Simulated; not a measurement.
The numbers below are computed, except where a source is named.
All-electron atom: Cf15+ in [Hg] 5f3.

Code: a radial shooting solver on a logarithmic mesh with Libxc functionals. Model: Dirac Kohn-Sham, PBE, spin-unpolarised, spherical densities, point nucleus; open shells are shared between the two j in proportion to 2j + 1.

Energy parts (eV):
| part | energy |
|---|---|
| total | -899194.02 |
| kinetic | 1149202.65 |
| electron-nucleus | -2341855.33 |
| Hartree | 307843.56 |
| exchange-correlation | -14384.90 |

Orbitals (lengths in bohr, moments of r in powers of bohr; <r^-3> diverges for s and p1/2):
\begin{tabular}{lrrrrr}
orbital & occ. & eigenvalue (eV) & <r^2> & <r^-3> & <r^4> \\ \hline
1s1/2 & 2 & -135741.8 & 0.0002170 & - & 1.380e-07 \\
2s1/2 & 2 & -26209.05 & 0.003165 & - & 0.00001812 \\
2p1/2 & 2 & -25318.59 & 0.002151 & - & 0.00001017 \\
2p3/2 & 4 & -20045.29 & 0.003310 & 44560 & 0.00002158 \\
3s1/2 & 2 & -6960.056 & 0.02054 & - & 0.0006436 \\
3p1/2 & 2 & -6557.947 & 0.01835 & - & 0.0005403 \\
3p3/2 & 4 & -5322.357 & 0.02440 & 11370 & 0.0009320 \\
3d3/2 & 4 & -4707.321 & 0.01815 & 2036 & 0.0005798 \\
3d5/2 & 6 & -4466.731 & 0.01974 & 1506 & 0.0006745 \\
4s1/2 & 2 & -2045.429 & 0.09390 & - & 0.01262 \\
4p1/2 & 2 & -1861.447 & 0.09298 & - & 0.01266 \\
4p3/2 & 4 & -1528.390 & 0.1189 & 3116 & 0.02053 \\
4d3/2 & 4 & -1242.476 & 0.1163 & 531.5 & 0.02070 \\
4d5/2 & 6 & -1182.727 & 0.1242 & 381.7 & 0.02353 \\
4f5/2 & 6 & -806.4798 & 0.1133 & 98.18 & 0.02230 \\
4f7/2 & 8 & -790.0505 & 0.1170 & 91.09 & 0.02369 \\
5s1/2 & 2 & -678.5126 & 0.3813 & - & 0.2016 \\
5p1/2 & 2 & -603.1780 & 0.4060 & - & 0.2316 \\
5p3/2 & 4 & -515.7249 & 0.5107 & 822.5 & 0.3647 \\
5d3/2 & 4 & -404.6070 & 0.5960 & 124.4 & 0.5119 \\
5d5/2 & 6 & -390.8065 & 0.6323 & 88.90 & 0.5749 \\
5f5/2 & 1.28571 & -262.0321 & 0.8795 & 16.97 & 1.177 \\
5f7/2 & 1.71429 & -259.2543 & 0.9012 & 15.75 & 1.233 \\
6s1/2 & 2 & -296.4989 & 1.392 & - & 2.606 \\
\end{tabular}

The highest occupied level is 5f7/2 at -259.25 eV. The density falls to 0.001 e/bohr^3 at r = 2.18 bohr.

Time and hardware: the calculation behind this needed 0.19 s of wall time on one thread (processor not recorded).
